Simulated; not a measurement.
Nd, 60 electrons, occupied as [Kr] 4d10 4f4 5s2 5p5.5 6s2 7s0.5 (fractional occupations, a model configuration). Calculated with a radial shooting solver on a logarithmic mesh with Libxc functionals: scalar-relativistic Kohn-Sham, PBE, spin-polarised, spherical densities, finite nucleus; open shells are filled with parallel spins first (spin-orbit coupling, left out, can overturn this in heavy ions); Fermi nuclear charge, rms radius 4.9123 fm.

Unscreened Slater integrals over Kohn-Sham orbitals (cm^-1). They are taken over the spin-up orbitals.

\begin{tabular}{lr}
integral & value \\ \hline
F0(7s,7s) & 17202 \\
F0(7s,6s) & 21258 \\
G0(7s,6s) & 783.07 \\
F0(7s,4f) & 22376 \\
G3(7s,4f) & 227.88 \\
F0(7s,5p) & 22161 \\
G1(7s,5p) & 356.28 \\
F0(6s,6s) & 49115 \\
F0(6s,4f) & 63458 \\
G3(6s,4f) & 2856.8 \\
F0(6s,5p) & 61024 \\
G1(6s,5p) & 4592.1 \\
F0(4f,4f) & 194660 \\
F2(4f,4f) & 89082 \\
F4(4f,4f) & 55237 \\
F6(4f,4f) & 39557 \\
F0(4f,5p) & 135590 \\
F2(4f,5p) & 50592 \\
G2(4f,5p) & 30297 \\
G4(4f,5p) & 22624 \\
F0(5p,5p) & 116410 \\
F2(5p,5p) & 62724 \\
\end{tabular}

Derived for the open shells (J is the average intra-shell exchange parameter used in DFT+U). 4f: F4/F2 = 0.620, F6/F2 = 0.444, J = (286 F2 + 195 F4 + 250 F6)/6435 = 7170 cm^-1. 5p: J = F2/5 = 12540 cm^-1.

Time and hardware: the calculation behind this took 0.58 s on one thread (processor not recorded).
